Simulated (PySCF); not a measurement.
Al(H)(Me)2(PH3) (C₂H₁₀AlP), SMILES P.[CH3][AlH][CH3] (of its parts, which are bonded in the computed structure), neutral, multiplicity 1. Atoms are numbered in the order given.

```xyz
14

Al     0.7602     0.5231     0.0000
H      0.5266     2.1087     0.0000
C      1.2629    -0.3445     1.7076
H      0.7119     0.0547     2.5769
H      2.3356    -0.1739     1.9144
H      1.1186    -1.4392     1.6908
C      1.2629    -0.3445    -1.7076
H      2.3356    -0.1739    -1.9144
H      0.7119     0.0547    -2.5769
H      1.1186    -1.4392    -1.6908
P     -1.7702    -0.0668     0.0000
H     -2.5825     0.3847     1.0724
H     -2.1787    -1.4267     0.0000
H     -2.5825     0.3847    -1.0724
```
Charge 0, spin multiplicity 1.

Geometry optimised at B3LYP-D3(BJ)/def2-SVP.

These are PBE/def2-TZVP (PySCF) values and carry that method's errors.

ESP charges are fitted to the potential on shells at 1.4 to 2.0 van der Waals radii. Atomic charges (e):

```tsv
atom	Löwdin	Mulliken	IAO	ESP fit	meta-Löwdin
Al1	-0.15	0.37	0.66	0.87	0.47
H2	-0.10	-0.13	-0.21	-0.36	-0.16
C3	-0.52	-0.59	-0.80	-0.80	-0.65
H4	0.13	0.12	0.14	0.14	0.12
H5	0.14	0.13	0.15	0.16	0.12
H6	0.13	0.12	0.14	0.15	0.11
C7	-0.52	-0.59	-0.80	-0.80	-0.65
H8	0.14	0.13	0.15	0.16	0.12
H9	0.13	0.12	0.14	0.14	0.12
H10	0.13	0.12	0.14	0.15	0.11
P11	0.41	-0.12	0.23	0.02	0.15
H12	0.03	0.11	0.02	0.06	0.04
H13	0.03	0.11	0.02	0.06	0.04
H14	0.03	0.11	0.02	0.06	0.04
```
